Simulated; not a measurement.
Program: an electronic-structure code.

Input:

```yaml
crystal:
  periodic: [false, false, false]
  atoms:
    - { symbol: C, position_ang: [-0.113781, -0.623342, 1.979014] }
    - { symbol: Si, position_ang: [0.948238, -0.737899, 0.443536] }
    - { symbol: O, position_ang: [0.5243, -2.090099, -0.599378] }
    - { symbol: Si, position_ang: [0.599497, 1.114472, -0.834065] }
    - { symbol: C, position_ang: [-1.147139, 1.215371, -1.514022] }
    - { symbol: F, position_ang: [-2.201776, 0.978703, -0.623232] }
    - { symbol: H, position_ang: [0.05196, -1.563341, 2.513692] }
    - { symbol: H, position_ang: [-1.145084, -0.600264, 1.656271] }
    - { symbol: H, position_ang: [0.092914, 0.201254, 2.604461] }
    - { symbol: H, position_ang: [2.313811, -0.790801, 0.876251] }
    - { symbol: H, position_ang: [0.780424, -2.878821, -0.052236] }
    - { symbol: H, position_ang: [1.501515, 1.105089, -1.978195] }
    - { symbol: H, position_ang: [0.826186, 2.255437, -0.031784] }
    - { symbol: H, position_ang: [-1.243063, 2.273369, -1.889513] }
    - { symbol: H, position_ang: [-1.232519, 0.576657, -2.395229] }
basis:
  gaussian: { orbitals: STO-3G }
hamiltonian:
  xc: pbe0
md:
  timestep: 0.5
  n_steps: 25
  ensemble: npt_langevin
  temperature: 700.0
  initial_velocities: maxwell_boltzmann
  seed: 527453
  friction: 0.005
  pressure: 1.0
scf:
  lower_state_search: "off"
```

Run as:

```bash
$ dft run input.yaml --threads 1 --pin off --max-ram 2048MiB --backend cpu --events-out ev --progress --plain --runs-dir out
```

**Question.** What happens when this is run?

**Answer.** The program refused the input.

```
Error: invalid value for `basis.gaussian`: such a run doesn't read md.pressure; remove what it names
```

Cost: the PBE0/STO-3G dynamics run behind this (15 atoms in its input) lasted 0.02 s of wall time on one thread of Arm Neoverse V1. The host was shared, so the time is rough. The program was a development build.
